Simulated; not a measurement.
Values are calculated unless marked as measured or tabulated.
Q: Ionisation ladder of lawrencium, from Lr47+ to Lr68+. Each ion is in the ground configuration listed by NIST, and IE = E(next ion) - E(this ion). Level of theory: scalar-relativistic Kohn-Sham, SCAN, spin-polarised, spherical densities, finite nucleus; open shells are filled with parallel spins first (spin-orbit coupling, left out, can overturn this in heavy ions); meta-GGA in the generalised Kohn-Sham scheme; Fermi nuclear charge, rms radius 5.95 fm (estimated from 0.836 A^(1/3) + 0.57 fm) (a radial shooting solver on a logarithmic mesh with Libxc functionals).

species      configuration  IE, Delta-SCF (eV)  <r> HOMO (bohr)
Lr47+       [Kr] 4d10 4f10              2498.3            0.268
Lr48+        [Kr] 4d10 4f9              2579.4            0.266
Lr49+        [Kr] 4d10 4f8              2661.3            0.264
Lr50+        [Kr] 4d10 4f7              2771.4            0.261
Lr51+        [Kr] 4d10 4f6              2856.8            0.259
Lr52+        [Kr] 4d10 4f5                   ?            0.257
Lr53+        [Kr] 4d10 4f4                   ?            0.255
Lr54+        [Kr] 4d10 4f3              3117.7            0.253
Lr55+        [Kr] 4d10 4f2              3206.1            0.251
Lr56+        [Kr] 4d10 4f1              3295.2            0.249
Lr57+            [Kr] 4d10              3788.4            0.270
Lr58+             [Kr] 4d9              3870.8            0.269
Lr59+             [Kr] 4d8              3953.3            0.268
Lr60+             [Kr] 4d7              4035.9            0.266
Lr61+             [Kr] 4d6              4118.4            0.265
Lr62+             [Kr] 4d5                   ?            0.264
Lr63+             [Kr] 4d4              4316.3            0.262
Lr64+             [Kr] 4d3              4401.9            0.261
Lr65+             [Kr] 4d2              4487.7            0.260
Lr66+             [Kr] 4d1              4573.3            0.259
Lr67+                 [Kr]                   ?            0.260
Lr68+    [Ar] 3d10 4s2 4p5              5220.1            0.259

Estimate the withheld Delta-SCF values.

A: Lr52+: 2943.1 eV (NIST 2860); Lr53+: 3030.0 eV (NIST 2960); Lr62+: 4230.7 eV (NIST 4165); Lr67+: 5136.8 eV (NIST 4990).

Timing: 23 timed runs behind this took 0.2 to 0.23 s of wall time each (median 0.21 s), on one thread (processor not recorded).
